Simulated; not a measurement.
These are the eigenvalues of the occupied orbitals of an atom or ion with whole-number occupations (eV). Method: Dirac Kohn-Sham, PBE, spin-unpolarised, spherical densities, finite nucleus; Fermi nuclear charge, rms radius of each element as measured or else 0.836 A^(1/3) + 0.57 fm; computed with a radial shooting solver on a logarithmic mesh with Libxc functionals.

orbital  eigenvalue
1s1/2     -109531.4
2s1/2     -22456.28
2p1/2     -21752.72
2p3/2     -18498.71
3s1/2     -7570.426
3p1/2     -7256.706
3p3/2     -6489.767
3d3/2     -5995.671
3d5/2     -5835.662
4s1/2     -3556.087
4p1/2     -3416.793
4p3/2     -3163.149
4d3/2     -2948.570
4d5/2     -2895.562

Which element is it, and in what charge state? The configuration may be excited. Open shells, if any, are shared by 2j + 1.

Answer. Z = 89, actinium, charge +52: Ac52+ in [Kr] 4d1. The list shows which subshells hold electrons but not how many an open one holds; the 1s level, -4025.2 hartree, gives Z - s = 89.7 by -(Z - s)^2/2, which with screening and relativity narrows Z to a few neighbours, and the depths of the outer levels then fix element, charge and occupations together.

Timing: the calculation behind this took 0.09 s of wall time on one thread (processor not recorded).
